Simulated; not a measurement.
Basis sets compared for Cu(THT)(NH2) (C4H10CuNS). The state is a singlet with charge 0. Geometry PBE0-D4/def2-SVP. The program on 4 threads of Arm Neoverse V1 on a shared host; times are rough, and most runs start from earlier orbitals.

```csv
atom,x (Å),y (Å),z (Å)
Cu1,-0.196,1.533,-1.507
S2,1.379,0.420,-0.430
C3,0.746,-1.313,-0.574
C4,0.215,-1.698,0.804
C5,-0.286,-0.428,1.481
C6,0.821,0.597,1.312
H7,1.569,-1.956,-0.913
H8,-0.039,-1.312,-1.342
H9,-0.573,-2.462,0.715
H10,1.027,-2.137,1.406
H11,-1.200,-0.062,0.983
H12,-0.523,-0.589,2.544
H13,0.499,1.636,1.462
H14,1.679,0.389,1.970
N15,-1.557,2.497,-2.246
H16,-2.314,1.894,-2.577
H17,-1.248,2.992,-3.087
```

LC-ωPBE has ω = 0.4 bohr⁻¹.

Binding counts from free atoms (Cu doublet, S triplet, C triplet, H doublet, N quartet) in the same basis, without a counterpoise term.

```csv
level,functions,energy (Eh),HOMO (eV),LUMO (eV),binding per atom (eV),wall time
PBE-D4/def2-SVP,169,-2250.7213,-3.34,-0.73,3.98,3 s
PBE-D4/def2-TZVP,297,-2251.3597,-3.91,-1.15,3.95,6 s
PBE0-D4/def2-SVP,169,-2250.7855,-4.53,0.20,3.90,4 s
PBE0-D4/def2-TZVP,297,-2251.4075,-5.04,-0.23,3.86,10 s
LC-ωPBE/def2-TZVP,297,-2251.5828,-7.76,2.02,3.84,7 s
```

Problem. Estimate the rows for PBE-D4/def2-TZVPD, PBE0-D4/def2-TZVPD, LC-ωPBE/def2-TZVPD.

Solution. 
```
             level  functions  energy (Eh)  HOMO (eV)  LUMO (eV)  binding per atom (eV)  wall time
 PBE-D4/def2-TZVPD        369   -2251.3647      -4.08      -1.33                   3.95      9.5 s
PBE0-D4/def2-TZVPD        369   -2251.4116      -5.18      -0.51                   3.87       15 s
LC-ωPBE/def2-TZVPD        369   -2251.5868      -7.86       1.09                   3.84       12 s
```
